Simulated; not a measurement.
## Pulling the pair apart

The pair of C$_{2}$H$_{4}$ (SMILES C=C, atoms 1–6) and C$_{2}$F$_{4}$ (SMILES FC(F)=C(F)F, atoms 7–12), both closed shells, in one local arrangement (a lower one may exist), relaxed at PBE0-D4/def2-TZVP:

```xyz
12
angstrom
C 0.5310 0.4729 -1.7547
C -0.4826 -0.3766 -1.8020
H 1.5189 0.1618 -1.4314
H 0.4173 1.5131 -2.0404
H -1.4700 -0.0678 -2.1278
H -0.3671 -1.4165 -1.5159
F 1.5647 0.6519 2.0823
C 0.6182 -0.1832 1.7283
F 1.0798 -1.3079 1.2371
C -0.6679 0.0851 1.8390
F -1.1319 1.2134 2.3176
F -1.6104 -0.7462 1.4680
```

C$_{2}$F$_{4}$ is shifted rigidly along the line between the mean atom positions of the two fragments (negative: closer). Counterpoise interaction energies in kcal/mol. Basis: def2-TZVPPD; cores frozen in the correlated methods.

```tsv
shift (Å)	MP2	PBE0-D4	wB97M-V
-0.35	-1.20	-0.92	-1.32
0.00	-1.73	-1.71	-1.82
0.18	-1.61	-1.65	-1.68
0.89	-0.85	-0.91	-0.88
3.55	-0.07	-0.03	-0.07
```

Question: What does CCSD(T) give at these shifts? (To be estimated.)

Answer: Computed: -0.88, -1.56, -1.48, -0.80, -0.06 kcal/mol. For zero shift, CCSD(T) at an estimated basis limit (MP2 extrapolated from triple and quadruple zeta, plus CCSD(T) − MP2 in triple zeta) gives -1.75 kcal/mol. These are counterpoise interaction energies, counted from the two frozen fragments.

The T1 diagnostic stays at or below 0.013.

For scale, one of the runs: CCSD(T)/def2-TZVPPD, 376 basis functions, launched by `dft run in.yaml --threads 2 --pin off --events-out ev --progress --plain --max-ram 32768MiB --backend cuda --devices 0, --max-vram 18GiB`. Time: 31 s of wall clock on 2 CPU threads of an AMD EPYC 7R13 and a share of one NVIDIA H100; the host was shared. Peak host memory: 0.89 GiB.
